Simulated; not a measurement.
Me2Te2 (C₂H₆Te₂), relaxed as a singlet with RKS r2SCAN-D4/def2-SVP, starting from the GFN2-xTB geometry. Force threshold 0.02 eV/Å.

In the def2 sets Te takes a core potential; there is no spin–orbit coupling.

Start:

```xyz
10

C    -1.9857    0.6227    0.6391
Te   -0.3878   -0.1310    1.8954
Te    1.6200    0.9544    0.4627
C     1.8483   -0.7147   -0.9016
H    -2.9247    0.3805    1.1180
H    -1.9533    0.1560   -0.3372
H    -1.9041    1.6965    0.5301
H     2.6643   -0.4843   -1.5719
H     2.0781   -1.6200   -0.3560
H     0.9449   -0.8601   -1.4787
```

| step | energy (eV) | largest force component (eV/Å) | SCF passes |
| --- | --- | --- | --- |
| 1 | -16761.3992 | 0.660 | 16 |
| 2 (rejected) | -16761.3801 | 0.539 | 19 |
| 3 | -16761.4457 | 0.147 | 18 |
| 4 | -16761.4480 | 0.041 | 20 |
| 5 | -16761.4482 | 0.037 | 20 |
| 6 | -16761.4484 | 0.014 | 20 |

Force components are those of the run's own axes.

End:

```
atom   x (Å)   y (Å)   z (Å)
  C1  -2.057   0.650   0.659
 Te2  -0.414  -0.072   1.895
 Te3   1.653   0.914   0.448
  C4   1.912  -0.750  -0.935
  H5  -2.985   0.370   1.180
  H6  -2.022   0.171  -0.327
  H7  -1.989   1.741   0.569
  H8   2.769  -0.493  -1.576
  H9   2.125  -1.663  -0.367
 H10   1.009  -0.869  -1.547
```

By distances, no bond broke or formed. The bond that changes most is C4–H8, from 1.08 to 1.10 Å (atoms count from 1).

No frequencies were taken in this run, so the end may be a saddle point.

Hardware: 4 threads of Arm Neoverse V2 on a shared host. Wall time 8 s.
